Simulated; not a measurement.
Input and output for Cu(NCMe)(OH) (C2H4CuNO).

```yaml
crystal:
  periodic: [false, false, false]
  atoms:
    - {symbol: Cu, position_ang: [-0.015071, 0.061021, -2.175323]}
    - {symbol: N, position_ang: [-0.032765, 0.078126, -0.389573]}
    - {symbol: C, position_ang: [-0.040704, 0.080996, 0.777694]}
    - {symbol: C, position_ang: [-0.050925, 0.084119, 2.224061]}
    - {symbol: H, position_ang: [-0.587512, 0.970308, 2.597239]}
    - {symbol: H, position_ang: [0.977613, 0.105974, 2.617423]}
    - {symbol: H, position_ang: [-0.554813, -0.817173, 2.607121]}
    - {symbol: O, position_ang: [-0.032935, 0.121051, -3.937590]}
    - {symbol: H, position_ang: [0.337112, -0.684422, -4.321041]}
basis:
  gaussian: {orbitals: 6-31G}
hamiltonian: {xc: {name: HF}}
correlation: {method: bccd_t, diis_vectors: 1}
scf: {omitted_lower_state_checks: [starts]}
```

```sh
$ dft run in.yaml --threads 4 --pin off --events-out ev --progress --plain --max-ram 3916MiB
```

Shortened log:

```
Functional definition: HF
875 factors; integrals over basis functions are off by at most 3.5e-4 eV
mean field evaluation 1: about -50221.4546 eV, gradient 6.9e1 eV
mean field evaluation 2: about -50221.4701 eV, gradient 6.9e1 eV
mean field evaluation 4: about -50229.8775 eV, gradient 1.6e1 eV
mean field evaluation 8: about -50230.4448 eV, gradient 7.1e-1 eV
mean field evaluation 16: about -50230.4492 eV, gradient 1.3e-6 eV
mean field -50230.44922389 eV, -1845.9349615565 hartree, gradient 1.3e-6 eV, S^2 0.000000; 0 other end points of the search recorded, 0 dependent functions left out; unrestricted orbitals would lower it
9 core orbitals not correlated: weight in the atoms' cores, before any rotation towards them, 1.000 or more for the frozen orbitals, at most 0.000 for the correlated occupied ones
reference -50230.44922389 eV, -1845.9349615565 hartree; 21, 21 occupied and 43, 43 virtual orbitals, 875 factors
second order -21.29027025 eV of doubles, -0.00000000 eV of singles
cycle   1  -17.48200702 eV  change     3.8e0 eV  update   2.7e-1
cycle   2  -19.38299538 eV  change    -1.9e0 eV  update   2.9e-1
cycle   3  -19.91881013 eV  change   -5.4e-1 eV  update   7.9e-2
cycle   4  -19.67428870 eV  change    2.4e-1 eV  update   4.6e-2
cycle   5  -19.85816016 eV  change   -1.8e-1 eV  update   2.8e-2
cycle   6  -19.87459708 eV  change   -1.6e-2 eV  update   1.4e-2
cycle   7  -19.83068244 eV  change    4.4e-2 eV  update   1.1e-2
cycle   8  -19.86121271 eV  change   -3.1e-2 eV  update   6.3e-3
cycle   9  -19.85794115 eV  change    3.3e-3 eV  update   4.9e-3
cycle  10  -19.85146047 eV  change    6.5e-3 eV  update   3.3e-3
cycle  11  -19.85584861 eV  change   -4.4e-3 eV  update   2.2e-3
cycle  12  -19.85439916 eV  change    1.4e-3 eV  update   2.3e-3
cycle  13  -19.85390875 eV  change    4.9e-4 eV  update   1.2e-3
cycle  14  -19.85122487 eV  change    2.7e-3 eV  update   9.2e-4
cycle  15  -19.85310964 eV  change   -1.9e-3 eV  update   8.7e-4
cycle  16  -19.85249186 eV  change    6.2e-4 eV  update   4.1e-4
cycle  17  -19.85244203 eV  change    5.0e-5 eV  update   2.0e-4
cycle  18  -19.85197627 eV  change    4.7e-4 eV  update   1.1e-4
cycle  19  -19.85220345 eV  change   -2.3e-4 eV  update   1.1e-4
cycle  20  -19.85213417 eV  change    6.9e-5 eV  update   5.5e-5
cycle  21  -19.85219981 eV  change   -6.6e-5 eV  update   4.0e-5
cycle  22  -19.85209560 eV  change    1.0e-4 eV  update   4.4e-5
cycle  23  -19.85212138 eV  change   -2.6e-5 eV  update   2.6e-5
perturbative correction -0.99885525 eV, -0.0367072534 hartree
Total energy: -50251.30020052 eV, -1846.7012208145 hartree
Checks for a lower state left out: starts
```

It took 2.6 s on 4 threads of Intel Xeon 6975P-C on a shared host.

The 6-31G sets use Cartesian d functions. Correlated methods freeze 9 core orbitals. The restricted singlet (for correlated methods, its reference) is unstable: a solution with broken spin symmetry lies lower.
